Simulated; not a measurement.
Og104+, 14 electrons, occupied as [Ne] 3s2 3p2 (not the ground configuration).

Method: Dirac Kohn-Sham, PBE, spin-unpolarised, spherical densities, finite nucleus; open shells fill j = l - 1/2 first; Fermi nuclear charge, rms radius 6.14 fm (estimated from 0.836 A^(1/3) + 0.57 fm); computed with a radial shooting solver on a logarithmic mesh with Libxc functionals.

Energy parts (eV):
total: -1016300.75
kinetic: 1760396.69
electron-nucleus: -2829948.51
Hartree: 62611.03
exchange-correlation: -9359.95

Orbitals (lengths in bohr, moments of r in powers of bohr; <r^-3> diverges for s and p1/2; r(max) is where P^2 peaks):
| orbital | occ. | eigenvalue (eV) | <r^-3> | <1/r> | r(max) | small-component weight |
|---|---|---|---|---|---|---|
| 1s1/2 | 2 | -233634.1 | - | 215.0 | 0.004506 | 2.36e-01 |
| 2s1/2 | 2 | -57879.48 | - | 59.42 | 0.03093 | 6.00e-02 |
| 2p1/2 | 2 | -57162.27 | - | 61.27 | 0.01911 | 6.11e-02 |
| 2p3/2 | 4 | -42105.72 | 93700 | 31.00 | 0.03217 | 4.44e-02 |
| 3s1/2 | 2 | -22796.51 | - | 21.71 | 0.08760 | 2.33e-02 |
| 3p1/2 | 2 | -22501.64 | - | 22.08 | 0.07854 | 2.34e-02 |
| 3p3/2 | 0 | -18328.00 | 30630 | 13.74 | 0.1012 | 1.89e-02 |

The highest occupied level is 3p1/2 at -22502 eV. The electron density at the nucleus is 6.028e+07 e/bohr^3.

The calculation behind this took 0.05 s on one thread (processor not recorded).
